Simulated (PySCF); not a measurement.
Radial density of Ds⁹⁴⁺ (darmstadtium, charge +94)

UHF, [Ne] 3s2 3p4, high-spin 3P determinant. All numbers are calculated (PySCF 2.14, no relativity, point nucleus, in an even-tempered Gaussian basis (16 s from 39 bohr⁻², ratio 2.5; 10 p from 51 bohr⁻², ratio 2.5; 4 d from 200 bohr⁻², ratio 2.7; 4 f from 290 bohr⁻², ratio 2.7)).

```
r (bohr)  4πr²ρ (e/bohr)  4πr²(ρα − ρβ)
0.000213          0.5225         0.0000
0.000358           1.432         0.0000
0.000602           3.839         0.0001
 0.00101           9.925         0.0005
 0.00170           24.13         0.0030
 0.00286           52.91         0.0192
 0.00482           97.75         0.1196
 0.00810           137.3         0.6548
  0.0136           135.5         2.7472
  0.0229           135.8         6.9683
  0.0385           177.7         5.4563
  0.0648           93.75         1.0174
   0.109           66.54        20.2079
   0.183           20.40         6.2449
   0.309          0.2415         0.0593
```

A non-relativistic calculation at this Z misses sizeable relativistic shifts. Spin-orbit coupling is strong in this species (close to jj coupling), so the high-spin LS determinant is a model state, not a physical level.
